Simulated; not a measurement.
Reactions of C₂H₈AlB (`B[CH2][AlH][CH3]`).

Gas-phase electronic energies from the program, PBE0-D4/def2-TZVP geometries. CCSD(T)/CBS adds triple-zeta CCSD(T) − MP2 to the extrapolated MP2 energy (def2 sets, frozen cores). This one scheme is used for every species. Elements past krypton have def2 core potentials. For Ge, Sn outer-core shells are correlated without core-valence functions, which leaves a few kJ/mol of doubt a bond. Scalar relativity is left out up to krypton. Each species was taken in one conformer, which may not be the lowest. Close contacts that the SMILES don't draw, and that count in the energies: S···B 2.14 Å in `BCSBO`.

Q: Order these by ΔE at CCSD(T)/CBS, lowest first. (An estimate is asked.)
A. `B[CH2][AlH][CH3]` + `O[BH][AlH][F]` → `[CH3][AlH][AlH][F]` + `BCBO`
B. `B[CH2][AlH][CH3]` + `BC1C[SiH2]1` → `BC1(B)C[SiH2]1` + `[CH3][AlH][CH3]`
C. `B[CH2][AlH][CH3]` + `OBS` → `BCSBO` + `[CH3][AlH2]`
D. `B[CH2][AlH][CH3]` + GeH₄ → `[CH3][AlH][CH2][GeH3]` + BH₃
E. `B[CH2][AlH][CH3]` + `NC(F)S` → `BNC(F)S` + `[CH3][AlH][CH3]`
F. `B[CH2][AlH][CH3]` + `FB1CC1` → `BB1CC1` + `[CH3][AlH][CH2]F`
G. `B[CH2][AlH][CH3]` + `O[SiH2][SiH3]` → `[CH3][AlH][O][SiH2][SiH3]` + `BC`
H. `B[CH2][AlH][CH3]` + `[NH2][SnH2][OH]` → `C[NH][SnH2][OH]` + `B[CH2][AlH2]`

A: G (-130.7 kJ/mol), E (-94.0 kJ/mol), A (-17.7 kJ/mol), B (-2.7 kJ/mol), D (+50.6 kJ/mol), C (+69.4 kJ/mol), H (+84.3 kJ/mol), F (+259.4 kJ/mol).

Largest T1 diagnostic: 0.014, for `O[BH][AlH][F]`.

Wall times of runs on species here (4 to 14 atoms): PBE0-D4/def2-TZVP relaxation (24 runs), 2 s to 5.3 min each on 2 to 4 threads; PBE0-D4/def2-TZVP vibrational analysis (18 runs), 3.5 s to 3.2 min each on 2 threads. They ran on various AMD EPYC and Arm Neoverse processors (where recorded). Some hosts were shared with other jobs. The program was a development build.
